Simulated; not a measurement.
The numbers below are computed, except where a source is named.
Cs3+, 52 electrons, occupied as [Kr] 4d10 5s2 5p4 (the NIST ground configuration). Code: a radial shooting solver on a logarithmic mesh with Libxc functionals. Model: scalar-relativistic Kohn-Sham, BP86, spin-polarised, spherical densities, finite nucleus; open shells are filled with parallel spins first (spin-orbit coupling, left out, can overturn this in heavy ions); Fermi nuclear charge, rms radius 4.8041 fm.

Unscreened Slater integrals over Kohn-Sham orbitals (cm^-1). They are taken over the spin-up orbitals. Empty in this configuration: 5d.

F0(5p,5p): 103380
F2(5p,5p): 56371
F0(5p,5s): 109770
G1(5p,5s): 74015
F0(5p,4d): 128190
F2(5p,4d): 37430
G1(5p,4d): 11303
G3(5p,4d): 10805
F0(5p,5d): 86823
F2(5p,5d): 43448
G1(5p,5d): 50529
G3(5p,5d): 31724
F0(5s,5s): 117990
F0(5s,4d): 143500
G2(5s,4d): 17116
F0(5s,5d): 89997
G2(5s,5d): 32259
F0(4d,4d): 236990
F2(4d,4d): 120420
F4(4d,4d): 80237
F0(4d,5d): 99048
F2(4d,5d): 21076
F4(4d,5d): 9110.8
G0(4d,5d): 4992.9
G2(4d,5d): 5979.1
G4(4d,5d): 4898.9
F0(5d,5d): 77142
F2(5d,5d): 41495
F4(5d,5d): 27991

Derived for the open shells (J is the average intra-shell exchange parameter used in DFT+U). 5p: J = F2/5 = 11270 cm^-1.

The run behind this needed 0.23 s (wall time) on one thread of Arm Neoverse V2. The host was shared with other jobs.
